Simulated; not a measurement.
Isolated molecules relaxed with PBE0-D4/def2-TZVP; ΔE leaves out vibrations. CCSD(T)/CBS adds triple-zeta CCSD(T) − MP2 to the extrapolated MP2 energy (def2 sets, frozen cores). DFT in def2-TZVPP. B3LYP here is the variant with VWN-RPA as its local correlation; programs differ in this. Scalar relativity is left out up to krypton. One conformer a species, not always the lowest.

`C[SiH2][NH][ZnH]` + `F[SiH2]NP` → `P[NH][ZnH]` + `C[SiH2]N[SiH2]F`  (redistribution)

```csv
species,B3LYP-D4 energy (Eh)
`C[SiH2][NH][ZnH]`,-2166.13613
`F[SiH2]NP`,-788.68589
`P[NH][ZnH]`,-2178.01718
`C[SiH2]N[SiH2]F`,-776.80489
```

**Question.** Work out ΔE.

**Answer.** ΔE = (-2178.01718) + (-776.80489) − (-2166.13613) − (-788.68589) = -0.00005 Eh = 0.00 eV. CCSD(T)/CBS gives +0.01 eV.

Largest T1 diagnostic among the species: 0.016.

In def2-TZVPP, CCSD(T) changes the Hartree–Fock value by +0.04 eV (the triples alone add +0.01 eV) and MP2 changes it by +0.05 eV.

Wall times of runs on species here (7 to 13 atoms): PBE0-D4/def2-TZVPP single point (4 runs), 2.9 to 4 s each; CCSD(T)/def2-TZVPP single point (2 runs), 1.9 to 4.8 min each. They ran on 2 to 4 threads of Arm Neoverse V1 or Intel Xeon Platinum 8488C. The hosts were shared, and the program was a development build.
